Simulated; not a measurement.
The numbers below are computed, except where a source is named.
Au II, configuration [Kr] 4d10 4f14 5s1 5p6 5d10 6d1 (not the ground configuration). Level of theory: scalar-relativistic Kohn-Sham, PBE, spin-polarised, spherical densities, point nucleus; open shells are filled with parallel spins first (spin-orbit coupling, left out, can overturn this in heavy ions) (a radial shooting solver on a logarithmic mesh with Libxc functionals).

Radial electron density D(r) = 4 pi r^2 rho(r):

| r (bohr) | D(r) (e/bohr) | spin D(r) |
|---|---|---|
| 0.003239 | 49.65 | 0.0309 |
| 0.004496 | 69.40 | 0.0407 |
| 0.006241 | 89.91 | 0.0473 |
| 0.008664 | 105.4 | 0.0447 |
| 0.01203 | 109.3 | 0.0283 |
| 0.0167 | 101.9 | 0.00582 |
| 0.02299 | 97.34 | 0.00675 |
| 0.03192 | 113.9 | 0.0598 |
| 0.04431 | 142.8 | 0.117 |
| 0.06151 | 142.4 | 0.0640 |
| 0.08539 | 117.1 | 0.0166 |
| 0.1185 | 127.5 | 0.200 |
| 0.1645 | 131.4 | 0.136 |
| 0.2266 | 84.69 | 0.0192 |
| 0.3146 | 82.10 | 0.479 |
| 0.4367 | 82.51 | 0.0516 |
| 0.6062 | 40.78 | 0.583 |
| 0.8415 | 22.47 | 1.71 |
| 1.168 | 16.52 | 0.889 |
| 1.622 | 7.719 | 0.0839 |
| 2.233 | 2.278 | -0.0209 |
| 3.1 | 0.4418 | 0.0690 |
| 4.303 | 0.2115 | 0.185 |
| 5.974 | 0.2038 | 0.203 |
| 8.293 | 0.07419 | 0.0742 |
| 11.51 | 0.008559 | 0.00856 |
| 15.98 | 0.0001939 | 0.000194 |

D(r) has 5 maxima, at r = 0.0112, 0.0520, 0.145, 0.375, 5.13 bohr, and minima at 0.0217, 0.0932, 0.266, 4.10 bohr, inside which lie 1.88, 11.03, 30.00, 77.16 electrons.

Timing: the run behind this needed 0.22 s of wall time on one thread (processor not recorded).
